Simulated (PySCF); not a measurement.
CH7FOSi3, SMILES O[Si]1(F)[SiH2]C[SiH2]1. Atoms are numbered in the order given.

```xyz
13

O      2.1864    -1.0675     0.0000
Si     0.9049    -0.0184     0.0000
F      1.5290     1.4989     0.0000
Si    -0.9117    -0.1997    -1.4678
C     -1.9936     0.3620     0.0000
Si    -0.9117    -0.1997     1.4678
H      3.0747    -0.6952     0.0000
H     -1.0394     0.6194    -2.7087
H     -1.1836    -1.6330    -1.7911
H     -3.0270    -0.0167     0.0000
H     -2.0313     1.4660     0.0000
H     -1.1836    -1.6330     1.7911
H     -1.0394     0.6194     2.7087
```
Charge 0, spin multiplicity 1.

Coordinates come from a ωB97X-D3(BJ)/def2-SVP optimisation. A frequency run showed that this geometry is not a minimum. The structure was generated by enumeration, and PubChem lists no compound with its InChIKey, so it may never have been made. One conformer was computed; it need not be the lowest.

Two levels are set side by side: PBE/pcSseg-1 (PySCF) and B3LYP/pcSseg-1 (PySCF). GIAO shifts against CFCl3 (¹⁹F), H2O (¹⁷O), TMS (²⁹Si), TMS (¹H), TMS (¹³C) at the same level; non-relativistic, no solvent, atoms listed together averaged. Differences are taken from unrounded values.

```json
[
 {"quantity": "δ(¹⁷O) of O1 (ppm)", "B3LYP": "72.4"},
 {"quantity": "δ(²⁹Si) of Si2 (ppm)", "B3LYP": "55.1"},
 {"quantity": "δ(¹⁹F) of F3 (ppm)", "B3LYP": "-184.8"},
 {"quantity": "δ(²⁹Si) of Si4, Si6 (ppm)", "B3LYP": "-40.9"},
 {"quantity": "δ(¹³C) of C5 (ppm)", "B3LYP": "-14.6"},
 {"quantity": "δ(¹H) of H7 (ppm)", "B3LYP": "2.46"}
]
```

What does PBE give, and how far is it from B3LYP? (An estimate is asked for; the answer gives what the named calculation found.)


```csv
quantity,PBE,PBE minus B3LYP
δ(¹⁷O) of O1 (ppm),84.3,11.9
δ(²⁹Si) of Si2 (ppm),56.2,1.1
δ(¹⁹F) of F3 (ppm),-198.7,-13.9
"δ(²⁹Si) of Si4, Si6 (ppm)",-42.7,-1.9
δ(¹³C) of C5 (ppm),-14.9,-0.3
δ(¹H) of H7 (ppm),2.48,0.02
```

Rough cost on one machine, each run with all the roots and properties that it gave: B3LYP against PBE within a factor of 2.
